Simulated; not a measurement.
Question: Charge is removed step by step from the 6s1/2 level of neutral plutonium, starting from [Rn] 5f6 7s2. Level of theory: Dirac Kohn-Sham, PBEsol, spin-unpolarised, spherical densities, point nucleus; open shells are shared between the two j in proportion to 2j + 1 (a radial shooting solver on a logarithmic mesh with Libxc functionals). At the starting occupation the eigenvalue is -48.844 eV. Estimate the energy to remove one whole electron from this level, the eigenvalue at the end, and how far E(n) bends from a straight line.

Answer: Delta-SCF 53.940 eV; final eigenvalue -59.399 eV; the deviation from the straight line is -1.325 eV at 0.5 electron removed, the largest on the grid computed. Slater's transition state (half an electron removed) gives 53.852 eV. Integrating minus the eigenvalue over the occupation (Janak's theorem) gives 53.940 eV. The mean slope of the eigenvalue, de/dn, is 10.6 eV per electron.

Time and hardware: 9 timed runs behind this needed 0.17 to 0.18 s of wall time each (median 0.18 s), on one thread (processor not recorded).
